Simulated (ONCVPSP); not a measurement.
## nitrogen ONCV: all-electron and pseudo phase curves

ONCVPSP 4.0.1 input, shortened (lines: element, Z, core and valence counts, functional; n l f; lmax; l rc ep ncon nbas qcut; lloc lpopt rc5 dvloc0; l nproj debl; icmod fcfact rcfact), PBE, scalar-relativistic:

```
  N 7.00    1    2        4      upf
    1    0    2.00
    2    0    2.00
    2    1    3.00
    2
    0    1.05    0.00    4    7    7.80
    1    1.50    0.00    4    7   10.10
    2    1.55    0.16    5    9    5.70
    4    1    0.95    1.00
    0    1    3.10
    1    1    3.20
    2    3    1.20
    1    0.20    0.00
```

The phase is arctan(r·R′/R) of the radial function R(r), unwrapped; energies in Ha, scanned from -2 to 5 Ha. A pole is an energy at which the radial function vanishes at the test radius. The pseudo phase is shifted by a multiple of π to meet the all-electron one at the reference energy, and phase errors are pseudo minus all-electron; the curves can meet again beyond the range given. Levels narrower than the energy grid can be missing from the lists of poles.

**Question.** For each channel, where are the poles, and over which energies does the pseudopotential scatter like the atom?

**Answer.**

```tsv
channel	radius (bohr)	reference energy (Ha)	poles, all-electron	poles, pseudo	unbroken range about the reference energy with phases within 0.05 rad	phase error 1 Ha above the reference energy (rad)
s	1.06	-0.68	3.86	3.57	the whole range	-0.002
p	1.52	-0.26	0.72	0.73	below 2.2	+0.004
d	1.57	0.16	4.40	4.40	the whole range	+0.000
```

Note: ghosts flagged at negative energy: d at -396.4 eV; no localised positive-energy state flagged. A true bound ghost makes a file unfit for plane-wave use.

Phases in the s channel:

```
E (Ha)  all-electron  pseudo
 -1.98        -0.028  -0.033
 -1.80        -0.157  -0.161
 -1.62        -0.286  -0.289
 -1.44        -0.411  -0.413
 -1.26        -0.530  -0.531
 -1.08        -0.639  -0.640
 -0.90        -0.738  -0.738
 -0.72        -0.827  -0.827
 -0.54        -0.905  -0.905
 -0.36        -0.974  -0.975
 -0.18        -1.036  -1.036
  0.00        -1.090  -1.091
  0.18        -1.138  -1.139
  0.36        -1.181  -1.182
  0.54        -1.219  -1.221
  0.72        -1.253  -1.256
  0.90        -1.285  -1.288
  1.08        -1.313  -1.317
  1.26        -1.339  -1.343
  1.44        -1.363  -1.368
  1.62        -1.385  -1.391
  1.80        -1.405  -1.412
  1.98        -1.424  -1.431
  2.16        -1.442  -1.450
  2.34        -1.458  -1.468
  2.52        -1.474  -1.484
  2.70        -1.489  -1.500
  2.88        -1.503  -1.516
  3.06        -1.516  -1.531
  3.24        -1.529  -1.545
  3.42        -1.542  -1.559
  3.60        -1.554  -1.573
  3.78        -1.565  -1.587
  3.96        -1.577  -1.600
  4.14        -1.588  -1.614
  4.32        -1.599  -1.628
  4.50        -1.610  -1.641
  4.68        -1.621  -1.656
  4.86        -1.631  -1.670
```

Timing: the ONCVPSP run behind this needed 2.6 s of wall time on one thread (processor not recorded).
